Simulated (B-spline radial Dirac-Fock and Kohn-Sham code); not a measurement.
**Conversion-electron coefficients: Fm, 55 keV**

Z = 100 (fermium), transition energy 55 keV. Level of theory: a Dirac-Hartree-Slater potential of the neutral atom with a Latter tail (no hole, which puts coefficients of high multipoles low close above an edge), finite nucleus with surface currents; a B-spline atomic structure program. The K shell is not open to conversion at this energy. Subshells that would emit electrons below 1 keV are left out.

The run's input, task.json:

```json
{"items": [{
  "Z": 100,
  "q": 0,
  "cfg": [[1, 0, 2], [2, 0, 2], [2, 1, 6], [3, 0, 2], [3, 1, 6], [3, 2, 10], [4, 0, 2], [4, 1, 6], [4, 2, 10], [4, 3, 14], [5, 0, 2], [5, 1, 6], [5, 2, 10], [5, 3, 12], [6, 0, 2], [6, 1, 6], [7, 0, 2]],
  "A": 257,
  "rrms": 5.8852,
  "do": "conversion",
  "gamma": [55.0],
  "edges": {"L1": 27619.22, "L2": 26792.77, "L3": 20893.04, "M1": 7179.71, "M2": 6784.93, "M3": 5392.11, "M4": 4760.33, "M5": 4491.54, "N1": 1925.93, "N2": 1739.42, "N3": 1359.21, "N4": 1061.41, "N5": 993.46, "N6": 599.63, "N7": 580.56, "O1": 445.89, "O2": 367.88, "O3": 268.68, "O4": 153.36, "O5": 138.57, "P1": 64.3}
}]}
```

Launch: `python xray2_run.py task.json out`

```csv
subshell,electron energy (keV),E1,E3,E5,M2,M4
L1,27.38,0.155,193,20200,1070,102000
L2,28.21,0.199,7150,1.28e+06,77.5,7460
L3,34.11,0.193,4750,1.02e+06,443,1.71e+06
M1,47.82,0.0394,91.3,25400,312,77000
M2,48.22,0.0412,2610,1.17e+06,27.9,6710
M3,49.61,0.0435,1600,550000,136,787000
M4,50.24,0.00776,147,2.16e+06,2.69,13100
M5,50.51,0.00860,253,1.81e+06,0.0954,128000
N1,53.07,0.0113,30.5,10700,92.1,27500
N2,53.26,0.0111,791,427000,8.40,2440
N3,53.64,0.0118,473,182000,39.3,250000
N4,53.94,0.00229,48.5,786000,0.893,4780
N5,54.01,0.00253,84.4,653000,0.0307,44300
N6,54.40,8.04e-05,0.191,14800,0.000807,119
N7,54.42,9.40e-05,0.0853,20000,0.000335,74.9
total,,0.738,18600,1.07e+07,2260,3.26e+06
```

Question: For a pure M4 transition, what fraction of decays emits a photon?

Answer: 1/(1 + α) = 3.07e-07 with the total α = 3.26e+06; the total includes the outer subshells that are not listed.

Values without a named source are computed, but for edge energies of neutral atoms, which are taken from tables.
